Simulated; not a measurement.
`FCC=[Se]` → `C=[Se]` + `[CH]F` at 298.15 K and 1 bar (formal loss of a carbene).

Computed with an electronic-structure code on PBE0-D4/def2-TZVP structures; ΔE is electronic, products minus reactants. CBS: MP2 limit from def2 TZ/QZ plus the TZ coupled-cluster correction, frozen cores. This one scheme is used for every species. For Se outer-core shells are correlated without core-valence functions, which leaves a few kJ/mol of doubt a bond. Scalar relativity is left out up to krypton. Each species was taken in one conformer, which may not be the lowest.

```
   species  CCSD(T)/CBS energy (Eh)  H − E (kJ/mol)  S (J/(mol·K))
`FCC=[Se]`              -2578.36004           135.3          302.1
  `C=[Se]`              -2439.91603            73.7          242.8
   `[CH]F`               -138.29972            42.7          223.2
```

H − E and S are ideal-gas, rigid-rotor, harmonic terms from PBE0-D4/def2-TZVP, for one conformer and one mirror image of each species. 1 Eh = 2625.50 kJ/mol, R = 8.31446 J/(mol·K).

Task: By hand: ΔE, ΔH, ΔS and ΔG.

Result: ΔE = (-2439.91603) + (-138.29972) − (-2578.36004) = 0.14429 Eh = 378.8 kJ/mol. Δ(H − E) = 73.7 + 42.7 − 135.3 = -18.9, so ΔH = 359.9 kJ/mol. ΔS = 242.8 + 223.2 − 302.1 = 163.9 J/(mol·K). ΔG = 359.9 − 298.15 × (163.9)/1000 = 311.0 kJ/mol.

Task: By hand: the equilibrium constant, and the temperature at which ΔG would vanish if ΔH and ΔS stayed fixed.

Result: log₁₀ K = −ΔG/(RT ln 10) = -54.5. ΔG = 0 at ΔH/ΔS = 2196 K.

The number of gas molecules changes by +1, which sets the sign of ΔS. A doubt of 5 kJ/mol in ΔE shifts log₁₀ K by 0.9 here. Other conformers and mirror images would add mixing entropy, several J/(mol·K) or more a flexible species. These are equilibria of isolated gas molecules and say nothing of rates. Largest T1 diagnostic: 0.018 (customary marks: 0.02 for closed shells, 0.045 for open ones).

Wall-clock times of runs on species here (3 to 7 atoms): PBE0-D4/def2-TZVP relaxation (3 runs), 2.4 to 22 s each; PBE0-D4/def2-TZVP vibrational analysis (3 runs), 5.5 s to 1.8 min each. They ran on 2 to 4 threads of Arm Neoverse V1 (where recorded). Some hosts were shared, so the times are rough. The program was a development build.
